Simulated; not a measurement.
Neutral nobelium, configuration [Rn] 5f14 7s2.

All-electron calculation, Dirac Kohn-Sham, PBE, spin-unpolarised, spherical densities, point nucleus. Program: a radial shooting solver on a logarithmic mesh with Libxc functionals.

Energy parts (eV):
part                       energy
total                 -1001707.35
kinetic                1320754.42
electron-nucleus      -2674480.50
Hartree                 367916.23
exchange-correlation    -15897.49

Orbitals (lengths in bohr, moments of r in powers of bohr; r(max) is where P^2 peaks; r(90%) holds 90 % of the orbital's charge):
| orbital | occ. | eigenvalue (eV) | <r^4> | <r^2> | r(90%) | r(max) |
|---|---|---|---|---|---|---|
| 1s1/2 | 2 | -149999.1 | 1.095e-07 | 0.0001916 | 0.0217 | 0.006594 |
| 2s1/2 | 2 | -29176.00 | 0.00001404 | 0.002774 | 0.0763 | 0.04101 |
| 2p1/2 | 2 | -28199.87 | 7.768e-06 | 0.001864 | 0.0654 | 0.02829 |
| 2p3/2 | 4 | -21699.99 | 0.00001799 | 0.003020 | 0.0810 | 0.03864 |
| 3s1/2 | 2 | -7592.460 | 0.0005001 | 0.01808 | 0.185 | 0.1167 |
| 3p1/2 | 2 | -7153.542 | 0.0004166 | 0.01608 | 0.178 | 0.1073 |
| 3p3/2 | 4 | -5615.448 | 0.0007651 | 0.02210 | 0.207 | 0.1276 |
| 3d3/2 | 4 | -4959.455 | 0.0004709 | 0.01636 | 0.184 | 0.09730 |
| 3d5/2 | 6 | -4669.498 | 0.0005552 | 0.01792 | 0.191 | 0.1025 |
| 4s1/2 | 2 | -2041.875 | 0.009672 | 0.08222 | 0.386 | 0.2587 |
| 4p1/2 | 2 | -1839.225 | 0.009615 | 0.08105 | 0.387 | 0.2539 |
| 4p3/2 | 4 | -1417.966 | 0.01641 | 0.1064 | 0.441 | 0.2920 |
| 4d3/2 | 4 | -1108.438 | 0.01623 | 0.1031 | 0.442 | 0.2784 |
| 4d5/2 | 6 | -1034.765 | 0.01863 | 0.1107 | 0.457 | 0.2888 |
| 4f5/2 | 6 | -626.8827 | 0.01690 | 0.09902 | 0.448 | 0.2401 |
| 4f7/2 | 8 | -606.1759 | 0.01804 | 0.1025 | 0.455 | 0.2445 |
| 5s1/2 | 2 | -471.0325 | 0.1547 | 0.3329 | 0.769 | 0.5241 |
| 5p1/2 | 2 | -386.8501 | 0.1777 | 0.3539 | 0.797 | 0.5342 |
| 5p3/2 | 4 | -275.9739 | 0.3087 | 0.4657 | 0.915 | 0.6094 |
| 5d3/2 | 4 | -155.4631 | 0.4676 | 0.5581 | 1.02 | 0.6423 |
| 5d5/2 | 6 | -139.2478 | 0.5494 | 0.6039 | 1.06 | 0.6655 |
| 6s1/2 | 2 | -63.5842 | 3.869 | 1.631 | 1.72 | 1.097 |
| 6p1/2 | 2 | -38.6002 | 6.425 | 2.054 | 1.96 | 1.188 |
| 6p3/2 | 4 | -22.1006 | 15.34 | 3.114 | 2.43 | 1.419 |
| 5f5/2 | 6 | -6.9148 | 4.471 | 1.348 | 1.67 | 0.7777 |
| 5f7/2 | 8 | -4.5860 | 6.151 | 1.503 | 1.77 | 0.7950 |
| 7s1/2 | 2 | -4.1498 | 428.3 | 16.16 | 5.62 | 3.108 |

The highest occupied level is 7s1/2 at -4.150 eV. Summed over all electrons, <r^2> = 84.95 bohr^2, which gives a Langevin (diamagnetic) susceptibility term of -67.3 x 10^-6 cm^3/mol. For comparison, the ionisation energy in NIST's Atomic Spectra Database is 6.626 eV (measured). In exact Kohn-Sham theory the highest level is minus the ionisation energy, but local and semilocal functionals leave it too shallow, through self-interaction and a potential that decays too fast; potentials with the right tail come closer. The density falls to 0.001 e/bohr^3 at r = 4.95 bohr.

The run behind this took 0.32 s of wall time on one thread (processor not recorded).
